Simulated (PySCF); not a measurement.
The multiplicity was assumed; other spin states weren't computed. def2 core potentials replace the inner electrons of Mo.

Delta-SCF ions had no search for a lower state. Excitations are Tamm–Dancoff values on a coarser integration grid. The basis has no diffuse functions, so Rydberg states are missing or too high.

# C8H20Mo2O6 with the pieces (SMILES) C#C, C[O-] (charge 0, multiplicity 1)

These are PySCF with TPSSh-D3(BJ)/def2-SVP // r2SCAN-D4/def2-SVP values and carry that method's errors.

| Quantity | Value |
|---|---|
| HOMO | -5.06 eV |
| dipole moment | 0.53 D |
| LUMO | -1.62 eV |
| HOMO–LUMO gap | 3.44 eV |
| S1 excitation (TDA) | 2.72 eV |
| S1 oscillator strength | 0.000 |
| T1 excitation (TDA) | 2.06 eV |
| S1–T1 gap (TDA) | 0.66 eV |
| vertical ionisation energy (Delta-SCF) | 6.99 eV |
| total energy | -904.1890 Ha |
| cost | roughly 3 core-hours |

```xyz
36

Mo     0.4073     0.4034     1.2459
Mo     0.2390     0.3616    -0.9463
O      2.2838     0.1273     1.4362
C      2.9292     0.0716     2.6855
H      2.2366     0.1984     3.5465
H      3.4348    -0.9031     2.8043
H      3.6924     0.8673     2.7512
O     -0.2507     2.1585     1.5929
C     -0.3567     2.6970     2.8886
H     -1.4086     2.9565     3.1033
H     -0.0122     2.0016     3.6855
H      0.2490     3.6175     2.9646
O     -0.7480    -1.0724     1.6752
C     -0.9970    -1.4904     2.9981
H     -2.0780    -1.4304     3.2162
H     -0.6717    -2.5375     3.1315
H     -0.4661    -0.8737     3.7547
O      1.3918     1.8077    -1.4161
C      1.6061     2.1736    -2.7569
H      2.6782     2.0837    -3.0076
H      1.0397     1.5468    -3.4813
H      1.3001     3.2230    -2.9164
O     -1.6366     0.6408    -1.1220
C     -2.2751     0.6232    -2.3772
H     -1.5641     0.5416    -3.2287
H     -2.9633    -0.2382    -2.4312
H     -2.8542     1.5534    -2.5137
O      0.8663    -1.4059    -1.2775
C      0.8805    -1.9566    -2.5737
H      0.1621    -2.7928    -2.6297
H      0.6076    -1.2227    -3.3639
H      1.8910    -2.3365    -2.8059
C     -2.1382    -2.5668    -0.6936
C     -2.6689    -3.1300    -1.6299
H     -1.6637    -2.0643     0.1445
H     -3.1426    -3.6331    -2.4528
```
